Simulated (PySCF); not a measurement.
Cl2Pb, charge +2, singlet, geometry from GFN2-xTB of the parent state (such geometries of metal compounds can be far from the true shape) (a state made from the parent by changing its charge) (core potentials on Pb); PySCF with PBE0/def2-SV(P).

The PySCF input:
```python
from pyscf import gto, scf, dft

mol = gto.M(
    atom='''
Pb    0.01015581   -0.01565948    0.63472292
Cl    0.88949124    1.05107845   -1.52042667
Cl   -0.93847809   -0.97554448   -1.54117802
''',
    basis='def2-sv(p)',
    ecp={'Pb': 'def2-sv(p)'},
    charge=2,
    verbose=4,
)

mf = dft.RKS(mol)
mf.xc = 'pbe0'
mf.kernel()
```

Problem. Predict the main parts of the log of this PySCF run.

Solution. 
```
PySCF version 2.14.0

[INPUT] verbose = 4
[INPUT] num. atoms = 3
[INPUT] num. electrons = 54
[INPUT] charge = 2
[INPUT] spin (= nelec alpha-beta = 2S) = 0
[INPUT] symmetry False subgroup None
[INPUT] Mole.unit = angstrom
[INPUT] Symbol           X                Y                Z      unit          X                Y                Z       unit  Magmom
[INPUT]  1 Pb     0.010155810000  -0.015659480000   0.634722920000 AA    0.019191699473  -0.029592128453   1.199452483784 Bohr   0.0
[INPUT]  2 Cl     0.889491240000   1.051078450000  -1.520426670000 AA    1.680894833800   1.986250405932  -2.873189998784 Bohr   0.0
[INPUT]  3 Cl    -0.938478090000  -0.975544480000  -1.541178020000 AA   -1.773466564005  -1.843511889531  -2.912404366999 Bohr   0.0

nuclear repulsion = 210.62606380593
number of shells = 26
number of NR pGTOs = 133
number of NR cGTOs = 62
basis = def2-sv(p)
ecp = {'Pb': 'def2-sv(p)'}

******** <class 'pyscf.dft.rks.RKS'> ********
method = RKS
initial guess = minao
damping factor = 0
level_shift factor = 0
DIIS = <class 'pyscf.scf.diis.CDIIS'>
diis_start_cycle = 1
diis_space = 8
diis_damp = 0
SCF conv_tol = 1e-09
SCF conv_tol_grad = None
SCF max_cycles = 50
direct_scf = True
direct_scf_tol = 1e-13
XC library pyscf.dft.libxc version 7.1.2
    S. Lehtola, C. Steigemann, M. J. T. Oliveira, and M. A. L. Marques,  SoftwareX 7, 1–5 (2018)
XC functionals = pbe0
    C. Adamo and V. Barone,  J. Chem. Phys. 110, 6158 (1999)
    M. Ernzerhof and G. E. Scuseria,  J. Chem. Phys. 110, 5029 (1999)
radial grids:
    Treutler-Ahlrichs [JCP 102, 346 (1995); DOI:10.1063/1.469408] (M4) radial grids

becke partition: Becke, JCP 88, 2547 (1988); DOI:10.1063/1.454033
pruning grids: <function nwchem_prune>
grids dens level: 3
symmetrized grids: False
atomic radii adjust function: <function treutler_atomic_radii_adjust>
small_rho_cutoff = 0
Set gradient conv threshold to 3.16228e-05
Initial guess from minao.
tot grids = 60992
init E= -1088.86468947835
  HOMO = -0.650108699835953  LUMO = -0.637127811575569  gap/eV = 0.35323
cycle= 1 E= -1109.96799446884  delta_E= -21.1  |g|=  2.4  |ddm|= 13.3
  HOMO = -0.573246102181211  LUMO = -0.496211638641562  gap/eV = 2.09621
cycle= 2 E= -1108.23600776655  delta_E= 1.73  |g|= 3.47  |ddm|=    7
  HOMO = -0.758000979709295  LUMO = -0.735835412344368  gap/eV = 0.60316
cycle= 3 E= -1111.82327462516  delta_E= -3.59  |g|= 0.119  |ddm|= 4.47
  HOMO = -0.787370797977851  LUMO = -0.696215028084055  gap/eV = 2.48047
cycle= 4 E= -1111.82842685576  delta_E= -0.00515  |g|= 0.0383  |ddm|= 0.283
  HOMO = -0.787128204302829  LUMO = -0.695482589794231  gap/eV = 2.49380
cycle= 5 E= -1111.82879854351  delta_E= -0.000372  |g|= 0.016  |ddm|= 0.0562
  HOMO = -0.788534335435996  LUMO = -0.696756303436409  gap/eV = 2.49741
cycle= 6 E= -1111.82886414818  delta_E= -6.56e-05  |g|= 0.00445  |ddm|= 0.0175
  HOMO = -0.788306368934278  LUMO = -0.696499249245051  gap/eV = 2.49820
cycle= 7 E= -1111.82886039919  delta_E= 3.75e-06  |g|= 0.00545  |ddm|= 0.0106
  HOMO = -0.788199739371515  LUMO = -0.696374130073885  gap/eV = 2.49870
cycle= 8 E= -1111.82887144564  delta_E= -1.1e-05  |g|= 0.000386  |ddm|= 0.00632
  HOMO = -0.788206550521193  LUMO = -0.696382773876827  gap/eV = 2.49865
cycle= 9 E= -1111.82887159372  delta_E= -1.48e-07  |g|= 7.67e-05  |ddm|= 0.00138
  HOMO = -0.788216800242574  LUMO = -0.696393145890468  gap/eV = 2.49865
cycle= 10 E= -1111.8288716094  delta_E= -1.57e-08  |g|= 3.99e-05  |ddm|= 0.000557
  HOMO = -0.788213963303946  LUMO = -0.696390472711528  gap/eV = 2.49864
cycle= 11 E= -1111.82887161101  delta_E= -1.61e-09  |g|= 2.98e-06  |ddm|= 0.000205
  HOMO = -0.78821461316259  LUMO = -0.696391192833218  gap/eV = 2.49864
cycle= 12 E= -1111.82887161101  delta_E= -5.23e-12  |g|= 5.67e-07  |ddm|= 1.11e-05
  HOMO = -0.788214399344652  LUMO = -0.696390974923744  gap/eV = 2.49864
Extra cycle  E= -1111.82887161102  delta_E= -1.82e-12  |g|= 4.36e-07  |ddm|= 2.13e-06
converged SCF energy = -1111.82887161102
```
